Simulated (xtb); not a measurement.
Relaxation of C2H10Si2 (intended: SMILES C[SiH2]C[SiH3]; bond Si2-H9 stretched by 0.5 A). Method: GFN2-xTB in xtb.

```bash
xtb start.xyz --gfn 2 --chrg 0 --uhf 0 --ohess vtight --cycles 600 --iterations 500
```

```xyz
14

C      0.806561    -1.127021     1.385083
Si    -0.563787    -1.070368     0.117002
C     -0.158482     0.165630    -1.225705
Si    -0.163517     1.899679    -0.530185
H      0.884396    -0.145163     1.894986
H      1.766780    -1.359979     0.880904
H      0.581871    -1.913215     2.134518
H     -1.828599    -0.700475     0.769589
H     -0.752516    -2.855097    -0.695594
H     -0.921718     0.094505    -2.027521
H      0.841288    -0.061637    -1.649029
H      0.888220     2.030617     0.488695
H     -1.474245     2.184780     0.072413
H      0.093841     2.857726    -1.615181
```

Output:

```
   -------------------------------------------------
          |                Calculation Setup                |
           -------------------------------------------------

          program call               : xtb start.xyz --gfn 2 --chrg 0 --uhf 0 --ohess vtight --cycles 600 --iterations 500
          coordinate file            : start.xyz


molecular fragmentation (1/2 indicates fragments):
11111111211111
# atoms in fragment 1/2:    13     1
 fragment masses (1/2) :       89.26        1.01
CMA distance (Bohr)    :   5.935
constraining FC (au)   :  0.0500

           -------------------------------------------------
          |                 G F N 2 - x T B                 |
           -------------------------------------------------

        Reference                      10.1021/acs.jctc.8b01176
      * Hamiltonian:
        H0-scaling (s, p, d)           1.850000    2.230000    2.230000
        zeta-weighting                 0.500000
      * Dispersion:
        s8                             2.700000
        a1                             0.520000
        a2                             5.000000
        s9                             5.000000
      * Repulsion:
        kExp                           1.500000    1.000000
        rExp                           1.000000
      * Coulomb:
        alpha                          2.000000
        third order                    shell-resolved
        anisotropic                    true
        a3                             3.000000
        a5                             4.000000
        cn-shift                       1.200000
        cn-exp                         4.000000
        max-rad                        5.000000


          ...................................................
          :                      SETUP                      :
          :.................................................:
          :  # basis functions                  38          :
          :  # atomic orbitals                  36          :
          :  # shells                           20          :
          :  # electrons                        26          :
          :  max. iterations                   500          :
          :  Hamiltonian                  GFN2-xTB          :
          :  restarted?                      false          :
          :  GBSA solvation                  false          :
          :  PC potential                    false          :
          :  electronic temp.          300.0000000     K    :
          :  accuracy                    1.0000000          :
          :  -> integral cutoff          0.2500000E+02      :
          :  -> integral neglect         0.1000000E-07      :
          :  -> SCF convergence          0.1000000E-05 Eh   :
          :  -> wf. convergence          0.1000000E-03 e    :
          :  Broyden damping             0.4000000          :
          :  net charge                          0          :
          :  unpaired electrons                  0          :
          ...................................................

 iter      E             dE          RMSdq      gap      omega  full diag
   1    -12.7715380 -0.127715E+02  0.567E+00    5.64       0.0  T
   2    -12.9299436 -0.158406E+00  0.272E+00    4.83       1.0  T
   3    -12.9340174 -0.407385E-02  0.234E+00    5.05       1.0  T
   4    -12.9377762 -0.375872E-02  0.112E+00    4.76       1.0  T
   5    -12.9387471 -0.970930E-03  0.493E-01    4.83       1.0  T
   6    -12.9389603 -0.213164E-03  0.291E-01    4.81       1.0  T
   7    -12.9390496 -0.892978E-04  0.103E-01    4.80       1.0  T
   8    -12.9390548 -0.525900E-05  0.453E-02    4.80       1.0  T
   9    -12.9390562 -0.139380E-05  0.152E-02    4.80       1.8  T
  10    -12.9390564 -0.146070E-06  0.640E-03    4.80       4.2  T
  11    -12.9390564 -0.187775E-07  0.180E-03    4.80      14.9  T
  12    -12.9390564 -0.307993E-08  0.803E-04    4.80      33.3  T
  13    -12.9390564 -0.338542E-09  0.337E-04    4.80      79.3  T

   *** convergence criteria satisfied after 13 iterations ***

         #    Occupation            Energy/Eh            Energy/eV
      -------------------------------------------------------------
         1        2.0000           -0.7403012             -20.1446
       ...           ...                  ...                  ...
         7        2.0000           -0.4687930             -12.7565
         8        2.0000           -0.4336691             -11.8007
         9        2.0000           -0.4284683             -11.6592
        10        2.0000           -0.4169874             -11.3468
        11        2.0000           -0.4155671             -11.3082
        12        2.0000           -0.4003329             -10.8936
        13        2.0000           -0.3804836             -10.3535 (HOMO)
        14                         -0.2041268              -5.5546 (LUMO)
        15                         -0.1825050              -4.9662
[...]
   full:        0.594      -0.748      -1.942       0.102       0.061       1.348

           -------------------------------------------------
          |                Geometry Summary                 |
           -------------------------------------------------

      molecular mass/u    :       90.2718767
   center of mass at/Å    :       -0.1395892       0.1011353      -0.1223988
  moments of inertia/u·Å² :        0.7025888E+02   0.2359645E+03   0.2757444E+03
rotational constants/cm⁻¹ :        0.2399360E+00   0.7144139E-01   0.6113499E-01

 * 13 selected distances

     #   Z          #   Z                                           value/Å
     1   6 C        2  14 Si                                      1.8964727
     2  14 Si       3   6 C                                       1.9025390 (max)
     3   6 C        4  14 Si                                      1.8986304
     1   6 C        5   1 H                                       1.0860667
     1   6 C        6   1 H                                       1.0864198
     1   6 C        7   1 H                                       1.0857924 (min)
     2  14 Si       8   1 H                                       1.4694252
     2  14 Si       9   1 H                                       1.4724018
     3   6 C       10   1 H                                       1.0903516
     3   6 C       11   1 H                                       1.0908357
     4  14 Si      12   1 H                                       1.4654765
     4  14 Si      13   1 H                                       1.4647178
     4  14 Si      14   1 H                                       1.4673216

 * 3 distinct bonds (by element types)

   Z      Z             #   av. dist./Å        max./Å        min./Å
   1 H    6 C           5     1.0878932     1.0908357     1.0857924
   1 H   14 Si          5     1.4678686     1.4724018     1.4647178
   6 C   14 Si          3     1.8992141     1.9025390     1.8964727

           -------------------------------------------------
          |               Frequency Printout                |
           -------------------------------------------------
 projected vibrational frequencies (cm⁻¹)
eigval :       -0.00    -0.00     0.00     0.00     0.00     0.00
eigval :       49.74   107.76   133.06   148.95   215.76   447.10
eigval :      492.34   512.58   563.01   636.77   688.11   713.61
eigval :      763.38   782.44   792.58   796.91   806.93   823.60
eigval :      827.60   850.86  1026.35  1140.53  1374.03  1459.34
eigval :     1490.06  1493.69  2181.93  2208.97  2227.21  2242.51
eigval :     2250.84  2967.66  2980.27  3034.80  3039.25  3044.21
 reduced masses (amu)
   1: 18.62   2: 21.54   3: 19.47   4: 19.65   5: 14.40   6: 17.49   7:  9.00   8:  2.00
   9:  5.53  10: 11.95  11: 15.94  12:  5.34  13:  2.50  14:  6.86  15:  2.28  16:  5.42
  17:  8.34  18:  6.63  19:  9.31  20:  2.40  21:  3.91  22:  2.60  23:  5.44  24:  8.92
Molecule has no symmetry elements
It seems to be the C1 point group
  25:  4.06  26:  9.13  27:  1.70  28:  4.25  29:  3.11  30:  1.93  31:  1.60  32:  1.60
  33:  2.00  34:  1.70  35:  2.01  36:  1.91  37:  1.61  38:  1.95  39:  1.56  40:  1.85
  41:  1.79  42:  1.54
 IR intensities (km·mol⁻¹)
   1:  0.03   2:  0.01   3:  0.00   4:  0.01   5:  0.03   6:  0.02   7:  0.15   8:  0.10
   9:  0.27  10:  0.31  11:  2.26  12: 43.45  13: 19.75  14: 35.01  15:  1.65  16: 26.89
  17:106.14  18: 81.61  19: 94.27  20:149.21  21:193.18  22:290.96  23:476.86  24: 76.39
  25:140.84  26:236.42  27:  2.41  28: 86.69  29: 11.34  30:  0.01  31:  0.12  32:  0.45
  33:425.88  34:144.92  35:439.89  36:396.72  37:283.52  38: 48.02  39: 22.81  40: 34.86
  41: 37.21  42: 20.43
 Raman intensities (Ä⁴*amu⁻¹)
   1:  0.00   2:  0.00   3:  0.00   4:  0.00   5:  0.00   6:  0.00   7:  0.00   8:  0.00
   9:  0.00  10:  0.00  11:  0.00  12:  0.00  13:  0.00  14:  0.00  15:  0.00  16:  0.00
  17:  0.00  18:  0.00  19:  0.00  20:  0.00  21:  0.00  22:  0.00  23:  0.00  24:  0.00
  25:  0.00  26:  0.00  27:  0.00  28:  0.00  29:  0.00  30:  0.00  31:  0.00  32:  0.00
  33:  0.00  34:  0.00  35:  0.00  36:  0.00  37:  0.00  38:  0.00  39:  0.00  40:  0.00
  41:  0.00  42:  0.00
 output can be read by thermo (or use thermo option).
 writing <g98.out> molden fake output.
 recommended (thermochemical) frequency scaling factor: 1.0
           -------------------------------------------------
          |             Thermodynamic Functions             |
           -------------------------------------------------

c1  symmetry found (for desy threshold:  0.10E+00) used in thermo

          ...................................................
          :                      SETUP                      :
          :.................................................:
          :  # frequencies                          36      :
          :  # imaginary freq.                       0      :
          :  linear?                             false      :
          :  only rotor calc.                    false      :
          :  symmetry                               c1      :
          :  rotational number                       1      :
          :  scaling factor                  1.0000000      :
          :  rotor cutoff                   50.0000000 cm⁻¹ :
          :  imag. cutoff                  -20.0000000 cm⁻¹ :
          :.................................................:

    mode    ω/cm⁻¹     T·S(HO)/kcal·mol⁻¹    T·S(FR)/kcal·mol⁻¹   T·S(vib)
   ------------------------------------------------------------------------
       1     49.74    -1.43941 ( 49.47%)    -1.05760 ( 50.53%)    -1.24649
       2    107.76    -0.98656 ( 95.57%)    -0.82884 (  4.43%)    -0.97957
       3    133.06    -0.86501 ( 98.05%)    -0.76639 (  1.95%)    -0.86309
       4    148.95    -0.80070 ( 98.75%)    -0.73300 (  1.25%)    -0.79985
       5    215.76    -0.59462 ( 99.71%)    -0.62328 (  0.29%)    -0.59470
   ------------------------------------------------------------------------

   temp. (K)  partition function   enthalpy   heat capacity  entropy
                                   cal/mol     cal/K/mol   cal/K/mol   J/K/mol
 298.15  VIB   145.                 3366.975     22.689     20.497
         ROT  0.163E+06              888.752      2.981     26.835
         INT  0.236E+08             4255.727     25.670     47.332
         TR   0.830E+27             1481.254      4.968     39.395
         TOT                        5736.9809    30.6380    86.7271   362.8664

       T/K    H(0)-H(T)+PV         H(T)/Eh          T*S/Eh         G(T)/Eh
   ------------------------------------------------------------------------
    298.15    0.914246E-02    0.112377E+00    0.412069E-01    0.711701E-01
   ------------------------------------------------------------------------

         :::::::::::::::::::::::::::::::::::::::::::::::::::::
         ::                  THERMODYNAMIC                  ::
         :::::::::::::::::::::::::::::::::::::::::::::::::::::
         :: total free energy         -12.750535037161 Eh   ::
         ::.................................................::
         :: total energy              -12.821705180937 Eh   ::
         :: zero point energy           0.103234548705 Eh   ::
         :: G(RRHO) w/o ZPVE           -0.032064404929 Eh   ::
         :: G(RRHO) contrib.            0.071170143776 Eh   ::
         :::::::::::::::::::::::::::::::::::::::::::::::::::::

optimized geometry written to: xtbopt.xyz


           -------------------------------------------------
          | TOTAL ENERGY              -12.821705180937 Eh   |
          | TOTAL ENTHALPY            -12.709328171191 Eh   |
          | TOTAL FREE ENERGY         -12.750535037161 Eh   |
          | GRADIENT NORM               0.000027487362 Eh/α |
          | HOMO-LUMO GAP               5.661484163573 eV   |
           -------------------------------------------------
```

Outcome: the intended bonds are there; minimum. Another start of this set ends 2.41 kcal/mol lower at this level ([SiH3]CC[SiH3]; C2). Bonds are judged by distance (1.2 times the sum of covalent radii, 1.32 for bridging hydrogen, 1.5 where pieces are held stiffly; atoms across a flat four-ring of two O, N, S or halogen bridges, and doubly bridged s-block atoms, are not joined).
